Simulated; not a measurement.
Species: the curium ion Cm24+. Configuration: [Xe] 4f14 5d4 (the NIST ground configuration).

All-electron calculation, Dirac Kohn-Sham, exchange-only PBE, spin-unpolarised, spherical densities, finite nucleus; open shells fill j = l - 1/2 first; Fermi nuclear charge, rms radius 5.8153 fm. Program: a radial shooting solver on a logarithmic mesh with Libxc functionals.

Energy parts (Ry):
part                    energy
total              -62241.5705
kinetic             78091.7508
electron-nucleus  -159186.2816
Hartree             19832.7749
exchange             -979.8146

Orbitals (lengths in bohr, moments of r in powers of bohr):
| orbital | occ. | eigenvalue (Ry) | <r> |
|---|---|---|---|
| 1s1/2 | 2 | -9478.011 | 0.01281 |
| 2s1/2 | 2 | -1834.799 | 0.05290 |
| 2p1/2 | 2 | -1775.632 | 0.04254 |
| 2p3/2 | 4 | -1427.273 | 0.05333 |
| 3s1/2 | 2 | -501.4512 | 0.1379 |
| 3p1/2 | 2 | -474.0057 | 0.1291 |
| 3p3/2 | 4 | -392.7340 | 0.1484 |
| 3d3/2 | 4 | -349.1367 | 0.1276 |
| 3d5/2 | 6 | -333.0408 | 0.1333 |
| 4s1/2 | 2 | -161.7646 | 0.2977 |
| 4p1/2 | 2 | -149.1234 | 0.2950 |
| 4p3/2 | 4 | -127.2778 | 0.3319 |
| 4d3/2 | 4 | -107.1397 | 0.3261 |
| 4d5/2 | 6 | -103.1532 | 0.3368 |
| 4f5/2 | 6 | -76.68176 | 0.3200 |
| 4f7/2 | 8 | -75.58974 | 0.3250 |
| 5s1/2 | 2 | -66.75936 | 0.5912 |
| 5p1/2 | 2 | -61.46195 | 0.6055 |
| 5p3/2 | 4 | -55.25491 | 0.6672 |
| 5d3/2 | 4 | -47.08945 | 0.7032 |
| 5d5/2 | 0 | -46.01102 | 0.7202 |
| 6s1/2 | 0 | -36.17136 | 1.034 |
| 6p1/2 | 0 | -33.80093 | 1.069 |
| 6p3/2 | 0 | -31.35781 | 1.151 |

The highest occupied level is 5d3/2 at -640.68 eV. The electron density at the nucleus is 8.67e+06 e/bohr^3.

Timing: the calculation behind this took 0.14 s of wall time on one thread (processor not recorded).
